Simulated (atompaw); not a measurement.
**LDA (PW92) PAW (atompaw) dataset for Sr, scalar-relativistic all-electron reference.**

Input for atompaw 4.2.0.5:

```
Sr 38
LDA-PW scalarrelativistic loggrid 1500 logderivrange -6 5 276
5 5 4 0 0 0
5 0 0
5 1 0
4 2 0
0 0 0
c
c
c
v
v
c
c
v
v
c
v
2
3.00 2.20 2.45 1.80
n
n
y
-0.5
n
custom rrkj gramschmidtortho sinc
3 0 troulliermartins
2.40
2.55
2.65
3.00
3.00
3.00
PWSCFOUT
UPFDX 0.0125d0 UPFXMIN -7.d0 UPFZMESH 38.d0
END
```

Command:

```bash
atompaw < Sr.input > Sr.log
```

Output (summary file):

```
Completed calculations for Sr (AE)

 Exchange-correlation type: LDA, Perdew-Wang correlation

 Radial integration grid is logarithmic
 r0 =   2.2442991E-04 h =   8.5283366E-03   n =      1500 rmax =   8.0000000E+01

 Scalar relativistic calculation

 AEatom converged in  27 iterations
   nz     =  38.00
   delta  =       1.020619725417E-17

 All Electron Orbital energies:
  n  l      occupancy      energy
  1  0      2.0000000E+00 -1.1706233E+03
  2  0      2.0000000E+00 -1.5944450E+02
  3  0      2.0000000E+00 -2.5494762E+01
  4  0      2.0000000E+00 -4.0321464E+00
  5  0      0.0000000E+00 -9.9624257E-01
  2  1      6.0000000E+00 -1.4191383E+02
  3  1      6.0000000E+00 -1.9838360E+01
  4  1      6.0000000E+00 -2.6941812E+00
  5  1      0.0000000E+00 -7.1087536E-01
  3  2      1.0000000E+01 -1.0466024E+01
  4  2      0.0000000E+00 -9.8459227E-01

 Total energy
   Total                    :    -6350.36525057276504

 ---
 Completed calculations for Sr (SC)

 Exchange-correlation type: LDA, Perdew-Wang correlation

 Radial integration grid is logarithmic
 r0 =   2.2442991E-04 h =   8.5283366E-03   n =      1500 rmax =   8.0000000E+01

 Scalar relativistic calculation

 SCatom converged in   5 iterations
   nz     =  38.00
   delta  =       8.873933422225E-17

 Valence Electron Orbital energies:
  n  l      occupancy      energy
   4  0      2.0000000E+00 -4.0321464E+00
   5  0      0.0000000E+00 -9.9624257E-01
   4  1      6.0000000E+00 -2.6941812E+00
   5  1      0.0000000E+00 -7.1087536E-01
   4  2      0.0000000E+00 -9.8459227E-01

 Total energy
   Total                    :    -6350.36525057204835
   Valence                  :     -251.38941284162792

 PAW parameters:
       lmax =            2
         rc =    2.9997982665051386
        irc =         1115
   rc_shape =    2.2066996720259850
    rc_vloc =    2.4654567563122800
    rc_core =    1.8136189266974083
   Vloc: Norm-conserving Troullier-Martins with l= 3;e=   0.0000E+00
   Projector type: RRKJ pseudization + Gram-Schmidt ortho.
   Sinc^2 compensation charge shape zeroed at   2.2067E+00

 Number of basis functions     6
 No.   n  nodes  l      Energy         Cp coeff         Occ
  1    4    3    0   -0.4032146E+01  0.1000000E+01  0.2000000E+01
  2    5    4    0   -0.9962426E+00 -0.1167807E+00  0.0000000E+00
  3    4    2    1   -0.2694181E+01  0.1000000E+01  0.6000000E+01
  4    5    3    1   -0.7108754E+00  0.1632994E+01  0.0000000E+00
  5    4    1    2   -0.9845923E+00  0.1000000E+01  0.0000000E+00
  6  999    2    2   -0.5000000E+00  0.8485503E+00  0.0000000E+00

 Eigenvalues of overlap operator (in the basis of projectors):
    1        6.67296677E-02
    2        1.68817685E-01
    3        6.89273864E-01
    4        8.64861107E-01
    5        1.02937828E+03
    6        1.86444880E+03

 Orbital leakage outside PAW augmentation regions
   orb  is_core?  %out_of_sphere
   1 0    T           0.00
   2 0    T           0.00
   3 0    T           0.00
   4 0    F           0.44
   5 0    F          65.16
   2 1    T           0.00
   3 1    T           0.00
   4 1    F           1.95
   5 1    F          82.45
   3 2    T           0.00
   4 2    F          24.22

 Summary of PAW energies
   Total valence energy     :   -251.38941144716290
   Smooth energy            :      6.32254374338617
   One center               :   -257.71195519054908
   Smooth kinetic           :     11.94612693067291
   Vloc energy              :     -8.62639029507961
   Smooth exch-corr         :     -6.19097643404609
   One-center xc            :   -195.57045629802806
```

The run took about 3.1 s on one core of a shared server CPU.
